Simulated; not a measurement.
The numbers below are computed, except where a source is named.
Pu, 94 electrons, occupied as [Rn] 5f6 7s2 (the NIST ground configuration). Code: a radial shooting solver on a logarithmic mesh with Libxc functionals. Model: scalar-relativistic Kohn-Sham, Slater X-alpha with alpha = 0.892, spin-polarised, spherical densities, point nucleus; open shells are filled with parallel spins first (spin-orbit coupling, left out, can overturn this in heavy ions).

Radial electron density D(r) = 4 pi r^2 rho(r):

```
   r/bohr * D(r) (the largest magnitude, 187, reaches the edge; | marks zero)
 0.002663 |                     *
 0.003125 |                         *
 0.003668 |                            *
 0.004304 |                                *
 0.005091 |                                   *
 0.005975 |                                     *
 0.007011 |                                       *
 0.008228 |                                       *
 0.009656 |                                       *
  0.01133 |                                     *
   0.0133 |                                    *
   0.0156 |                                  *
  0.01831 |                                   *
  0.02166 |                                     *
  0.02542 |                                          *
  0.02983 |                                               *
  0.03501 |                                                    *
  0.04108 |                                                      *
  0.04821 |                                                    *
  0.05657 |                                               *
  0.06639 |                                           *
  0.07791 |                                           *
  0.09216 |                                                *
   0.1082 |                                                    *
   0.1269 |                                                   *
   0.1489 |                                           *
   0.1748 |                                   *
   0.2051 |                                *
   0.2407 |                                   *
   0.2825 |                                      *
   0.3315 |                                  *
   0.3921 |                        *
   0.4601 |                *
     0.54 |            *
   0.6337 |            *
   0.7436 |          *
   0.8727 |        *
    1.024 |     *
    1.202 |    *
     1.41 |   *
    1.668 |  *
    1.958 | *
    2.297 |*
    2.696 |*
    3.164 *
    3.713 *
    4.357 *
    5.113 *
        6 *
    7.098 *
    8.329 *
    9.775 *
    11.47 *
```

D(r) has 4 maxima, at r = 0.00816, 0.0411, 0.114, 0.280 bohr, and minima at 0.0166, 0.0725, 0.202 bohr, inside which lie 1.83, 10.85, 30.25 electrons.

The calculation behind this took 0.49 s (wall time) on one thread (processor not recorded).
